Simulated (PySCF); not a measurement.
## Calibrating a computed deprotonation enthalpy (ΔH)

Level of theory: ωB97X-D3(BJ)/ma-def2-TZVP single points in PySCF, grid level 2; every species was optimised with PBE0-D3(BJ)/ma-def2-SVP. The prefix ma- adds one diffuse s and one diffuse p function on all atoms but H. ωB97X-D3(BJ) is ωB97X-V with D3(BJ) in place of VV10. Zero-point and thermal terms (298.15 K, 1 bar) come from unscaled GFN2-xTB harmonic frequencies, with soft modes damped to free rotors in the entropy. These were taken at the GFN2-xTB minima.

| molecule | computed / kJ/mol | measured / kJ/mol |
| --- | --- | --- |
| `O=C(O)CCC(F)(F)F` (C4H5F3O2) | 1420 | 1408 |
| resorcinol, `Oc1cccc(O)c1` (C6H6O2) | 1466 | 1447 |
| 4-aminobenzonitrile, `N#Cc1ccc(N)cc1` (C7H6N2) | 1477 | 1459 |
| 3-aminophenol, `Nc1cccc(O)c1` (C6H7NO) | 1478 | 1468 |
| 3,3-dimethylbutyraldehyde, `CC(C)(C)CC=O` (C6H12O) | 1529 | 1509 |
| `CC(=O)OC(C)C` (C5H10O2) | 1573 | ? |
| `Cc1cccnc1` (C6H7N) | 1600 | 1581 |
| m-xylene, `Cc1cccc(C)c1` (C8H10) | 1620 | 1594 |
| p-xylene, `Cc1ccc(C)cc1` (C8H10) | 1628 | 1598 |

**Question.** Fit a straight line to the complete rows and predict the measured value of isopropyl acetate, `CC(=O)OC(C)C` (C5H10O2).

**Answer.** measured = 84.4 + 0.9321·computed (8 points, rms 3 kJ/mol, correlation 0.999). At 1573 this gives 1551 kJ/mol; the measured value is 1556 kJ/mol, so the fit is off by 5.

Measured values: NIST Chemistry WebBook, evaluated or the median of agreeing entries.

m-xylene, p-xylene: the gap is larger than usual, and may come from another state, site, conformer or species, from the functional or basis, or from an outlying measurement.

(isopropyl acetate) Hardware: 1 thread of Arm Neoverse V1, shared with other jobs. Command: `OMP_NUM_THREADS=1 python redox_run.py task.json out`. Structures, frequencies and single points: 11 min.
